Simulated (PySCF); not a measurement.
## Am⁸¹⁺: ionisation energy

Am⁸¹⁺ [Ne] 3s2 3p2 [3p1/2^2, M_J = 0] → Am⁸²⁺ [Ne] 3s2 3p1 [3p1/2^1, M_J = 1/2], as a difference of total energies. Computed with PySCF 2.14 in an uncontracted even-tempered set (17 s from 34 bohr⁻², ratio 2.4; 15 p from 44 bohr⁻², ratio 2.4; 4 d from 150 bohr⁻², ratio 2.6; 4 f from 220 bohr⁻², ratio 2.6), with the two-component X2C-1e Hamiltonian. Correlated levels: 1s2 frozen; the 50 highest virtual spinors dropped. "Screened" scales the spin-orbit matrix elements by Boettger's factors to mimic the two-electron term; Breit and QED terms are absent.

```tsv
method	ionisation energy (eV)
GHF (spin-free)	11524.8
GMP2 (spin-free)	11525.8
GHF (screened spin-orbit)	12417.2
GMP2 (screened spin-orbit)	12419.0
```

Breit and QED terms and the two-electron picture change are absent.

The spin-free rows relax to the high-spin LS determinant and lack the spin-orbit shift.

The labels give the starting determinants; with spin-orbit coupling the two ends relaxed to ⟨J²⟩ = 0.00, ⟨L²⟩ = 1.39, ⟨S²⟩ = 1.39 and ⟨J²⟩ = 0.75, ⟨L²⟩ = 2.08, ⟨S²⟩ = 0.83.

For comparison: 12400 ± 160 eV (theoretical estimate listed by NIST; NIST Atomic Spectra Database, ionization energies).
